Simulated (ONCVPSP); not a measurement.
How hard is this Tm ONCV potential?

```json
{
 "Element": "thulium",
 "Generator": "ONCVPSP 4.0.1",
 "Type": "optimised norm-conserving Vanderbilt (ONCV)",
 "Functional": "LDA (Perdew-Wang 92)",
 "Relativity": "fully relativistic",
 "Frozen core": "[Kr] 4d10",
 "Valence charge": "23",
 "Reference configuration": "4f13 5s2 5p6 6s2",
 "Partial waves": "5s+6s: rc 1.95 bohr, ncon 5, nbas 9, qcut 7 1/bohr, 2 projectors; 5p: rc 1.45 bohr, ncon 4, nbas 8, qcut 6.3 1/bohr, 2 projectors, debl 3.6 Ha; d scattering state at 0.05 Ha: rc 1.55 bohr, ncon 4, nbas 7, qcut 7.1 1/bohr, 1 projector; 4f: rc 0.95 bohr, ncon 4, nbas 9, qcut 19.3 1/bohr, 1 projector",
 "Local potential": "polynomial inside 0.60 bohr (lpopt 5, dvloc0 1 Ha)",
 "Core correction": "Teter function fitted to the true core (icmod 2), fcfact 0.65"
}
```

Open shells are filled in proportion to 2j + 1.

Question: For each optimised wave give the share of its norm inside rc, the residual kinetic energy above qcut (Ha) and the cutoffs (Ha) for errors of 10, 1, 0.1 and 0.01 mHa per electron.

Answer:

| wave | norm inside rc | residual KE | 10 mHa | 1 mHa | 0.1 mHa | 0.01 mHa |
| --- | --- | --- | --- | --- | --- | --- |
| 5s | 0.943 | 4.1e-06 | 13.7 | 17.8 | 20.8 | 23.5 |
| 6s | 0.048 | 1.3e-06 | 9.6 | 15.2 | 19.0 | 22.2 |
| 5p j=3/2 | 0.509 | 1.1e-03 | 13.9 | 20.6 | 84.4 | 100.9 |
| p projector 2 j=3/2 | 0.074 | 1.6e-03 | 14.5 | 21.2 | 50.9 | 92.5 |
| 5p j=1/2 | 0.601 | 1.4e-03 | 13.5 | 22.5 | 88.5 | 104.1 |
| p projector 2 j=1/2 | 0.074 | 2.1e-03 | 14.1 | 22.6 | 61.4 | 107.1 |
| d projector 1 j=5/2 | 0.194 | 1.5e-06 | 7.1 | 9.9 | 12.2 | 18.2 |
| d projector 1 j=3/2 | 0.210 | 1.3e-06 | 7.5 | 10.3 | 13.0 | 20.5 |
| 4f j=7/2 | 0.719 | 1.5e-04 | 133.2 | 152.8 | 475.0 | not reached |
| 4f j=5/2 | 0.734 | 6.7e-05 | 133.6 | 152.8 | 172.4 | not reached |

The occupied waves need 153 Ha and 475 Ha for 1 and 0.1 mHa. Note: ghosts flagged at negative energy: s at -943.2 eV, p3/2 at -301.6 eV, d5/2 at -72.3 eV, p1/2 at -241.7 eV, d3/2 at -62.8 eV; GHOST(+) flagged for s at 163.5 eV. A true bound ghost makes a file unfit for plane-wave use. Tests left out (the all-electron energies of this program are off by 10 to 40 meV for near-neutral 4f atoms).

Run time: the ONCVPSP run behind this took 7.2 s of wall time on one thread (processor not recorded).
